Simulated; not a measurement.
Total energies of Cu(NCMe)Cl (C2H3ClCuN) from the program at PBE-D4/def2-TZVPD, gas phase (1 Eh = 27.2114 eV = 2625.5 kJ/mol). The reference geometry is relaxed at B3LYP-D4/def2-SVP.

```tsv
state	geometry	energy (Eh)
charge 0 singlet	reference	-2233.05304
charge -1 doublet	reference	-2233.04781
free Cu atom (doublet)	–	-1640.24452
free N atom (quartet)	–	-54.53224
free C atom (triplet)	–	-37.79605
free H atom (doublet)	–	-0.49962
free Cl atom (doublet)	–	-459.95933
```

Q: Work out the vertical electron affinity, to the doublet.

A: E(charge 0 singlet) − E(charge -1 doublet) = -2233.05304 − (-2233.04781) = -0.00523 Eh = -0.14 eV; negative, so the extra electron isn't bound.

Q: What is the binding energy per atom against free atoms?

A: Atoms: 1 × (-1640.24452) + 1 × (-54.53224) + 2 × (-37.79605) + 3 × (-0.49962) + 1 × (-459.95933) = -2231.82705 Eh. Binding: -2231.82705 − (-2233.05304) = 1.22599 Eh = 33.36 eV, or 4.17 eV for each of 8 atoms (no zero-point energy, no counterpoise term).

At PBE-D4/def2-TZVPD the highest occupied level of the charge -1 doublet lies above zero (up to 1.69 eV). By energy differences it is unbound by 0.14 eV (vertical, against the charge 0 singlet, at PBE-D4/def2-TZVPD) and held by the finite basis.

Of two timed runs behind this (PBE-D4/def2-TZVPD single point; inputs of 8 atoms), the shorter needed 2.1 s of wall time and the longer 15 s, on 4 threads of Arm Neoverse V2. Launch command: `dft run in.yaml --threads 4 --pin off --events-out ev --progress --plain --max-ram 3916MiB`. The hosts were shared, so the times are rough. The program was a development build.
